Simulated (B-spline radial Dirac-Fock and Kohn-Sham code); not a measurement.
## Compton profile of Th⁶⁷⁺

System: the Th⁶⁷⁺ ion, 1s2 2s2 2p6 3s2 3p6 3d5.

Model: the impulse approximation on configuration-average Dirac-Fock orbitals. Program: a radial B-spline solver. pz is in atomic units of momentum; subshell profiles are per electron, for a selection of subshells; open shells are spread over both j values by their weights.

```tsv
pz	J total	J 2p1/2	J 3s1/2	J 3d5/2
0	0.6016	0.0132	0.0565	0.0240
0.8	0.6004	0.0132	0.0560	0.0240
1	0.5997	0.0132	0.0556	0.0240
1.2	0.5988	0.0132	0.0553	0.0240
1.4	0.5978	0.0132	0.0548	0.0240
1.6	0.5966	0.0132	0.0543	0.0240
1.8	0.5952	0.0132	0.0537	0.0240
2	0.5937	0.0132	0.0531	0.0240
2.5	0.5893	0.0132	0.0512	0.0240
3	0.5839	0.0132	0.0490	0.0240
4	0.5701	0.0132	0.0439	0.0240
5	0.5525	0.0132	0.0381	0.0240
7	0.5073	0.0131	0.0264	0.0238
10	0.4231	0.0130	0.0129	0.0227
15	0.2852	0.0123	0.00518	0.0178
20	0.1893	0.0112	0.00480	0.0113
30	0.09321	0.00785	0.00239	0.00309
40	0.05001	0.00479	0.000574	0.000745
60	0.01775	0.00154	0.000157	5.43e-05
100	0.004248	0.000199	8.82e-05	1.02e-06
```

J(0) = 0.6016. The 3p3/2 subshell gives the largest part, 24 %.

Mean momentum ⟨p⟩ by subshell (a.u.): 1s1/2 107, 2s1/2 38.2, 2p1/2 49.6, 2p3/2 40.6, 3s1/2 20.1, 3p1/2 23.7, 3p3/2 21.1, 3d3/2 25.2, 3d5/2 24.4.

Values without a named source are computed, but for edge energies of neutral atoms, which are taken from tables.
